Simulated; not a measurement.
Rf, configuration [Rn] 5f14 7s2 7p2 (not the ground configuration). Calculated with a radial shooting solver on a logarithmic mesh with Libxc functionals: Dirac Kohn-Sham, BLYP, spin-unpolarised, spherical densities, finite nucleus; open shells fill j = l - 1/2 first; Fermi nuclear charge, rms radius 5.95 fm (estimated from 0.836 A^(1/3) + 0.57 fm).

Unscreened Slater integrals over Kohn-Sham orbitals (hartree). Large and small components are both included. Empty in this configuration: 7p3/2.

| integral | value |
|---|---|
| F0(7p1/2,7p1/2) | 0.22779 |
| F0(7p1/2,7s1/2) | 0.25374 |
| G1(7p1/2,7s1/2) | 0.16028 |
| F0(7p1/2,5f7/2) | 0.29721 |
| G4(7p1/2,5f7/2) | 0.0095891 |
| F0(7p1/2,5f5/2) | 0.29769 |
| G2(7p1/2,5f5/2) | 0.010263 |
| F0(7p1/2,7p3/2) | 0.19738 |
| G2(7p1/2,7p3/2) | 0.093690 |
| F0(7s1/2,7s1/2) | 0.29367 |
| F0(7s1/2,5f7/2) | 0.37485 |
| G3(7s1/2,5f7/2) | 0.018169 |
| F0(7s1/2,5f5/2) | 0.37572 |
| G3(7s1/2,5f5/2) | 0.017159 |
| F0(7s1/2,7p3/2) | 0.21210 |
| G1(7s1/2,7p3/2) | 0.091062 |
| F0(5f7/2,5f7/2) | 0.95222 |
| F2(5f7/2,5f7/2) | 0.47340 |
| F4(5f7/2,5f7/2) | 0.31020 |
| F6(5f7/2,5f7/2) | 0.22831 |
| F0(5f7/2,5f5/2) | 0.96642 |
| F2(5f7/2,5f5/2) | 0.48076 |
| F4(5f7/2,5f5/2) | 0.31524 |
| G2(5f7/2,5f5/2) | 0.47974 |
| G4(5f7/2,5f5/2) | 0.31469 |
| G6(5f7/2,5f5/2) | 0.23173 |
| F0(5f7/2,7p3/2) | 0.23521 |
| F2(5f7/2,7p3/2) | 0.026884 |
| G2(5f7/2,7p3/2) | 0.0064318 |
| G4(5f7/2,7p3/2) | 0.0056803 |
| F0(5f5/2,5f5/2) | 0.98125 |
| F2(5f5/2,5f5/2) | 0.48892 |
| F4(5f5/2,5f5/2) | 0.32094 |
| F0(5f5/2,7p3/2) | 0.23549 |
| F2(5f5/2,7p3/2) | 0.025939 |
| G2(5f5/2,7p3/2) | 0.0061752 |
| G4(5f5/2,7p3/2) | 0.0054532 |
| F0(7p3/2,7p3/2) | 0.17774 |
| F2(7p3/2,7p3/2) | 0.094132 |

Timing: the run behind this needed 0.27 s (wall time) on one thread (processor not recorded).
